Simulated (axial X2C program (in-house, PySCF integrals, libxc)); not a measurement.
Levels of McO by electron attachment to McO⁺ (EOM-EA-CCSD)

Calculated with an in-house all-electron X2C program for linear molecules (integrals from PySCF): two-component X2C with atomic mean-field Coulomb and Gaunt terms, Gaussian nuclei, basis Mc dyall-acv3z, O dyall-av3z with contracted cores.

R = 2.390 Å (1.045 times 2.287 Å, the PBE0 minimum at charge 0 for the lowest determinant).

Levels of McO obtained by attaching an electron to McO⁺:

| Ω | binding energy (eV) | above lowest (cm⁻¹) | attached spinor | one-particle weight |
| --- | --- | --- | --- | --- |
| 1/2 | 7.699 | 0 | 53% O pπ, 32% O pσ, 8% Mc pπ | 0.86 |
| 3/2 | 5.171 | 20386 | 91% Mc pπ, 6% O pπ | 0.96 |
| 1/2 | 4.391 | 26678 | 56% Mc pσ, 23% Mc pπ | 0.90 |
| 1/2 | 3.032 | 37644 | 87% Mc sσ | 0.90 |

This point took 34 s on 1 thread of Intel(R) Xeon(R) Processor @ 2.30GHz, on a shared host.

Reference electrons by ω block (each with its −ω partner): 1/2: 33, 3/2: 18, 5/2: 8, 7/2: 2. 10 electrons of McO⁺ correlated (inner shells frozen), 92 natural virtual spinors (a truncated set); levels can be off by some tenths of an eV. Roots sought by Ω: (1/2: 5, 3/2: 4, 5/2: 2, 7/2: 1); the list ends where they run out and leaves out roots under 60 % one-particle weight. The solver can skip a root, and states that need a further excitation, which the method places far too high, are missing though they may lie low or lowest. T1 of the reference 0.024 (Lee–Taylor). The reference was not checked to be the lowest state of its species. Number of frozen shells: Mc 6 s, 5 p, 4 d, 2 f; O 1 s. Large amplitudes in the reference (orbital relaxation or multireference character) lower the reliability.
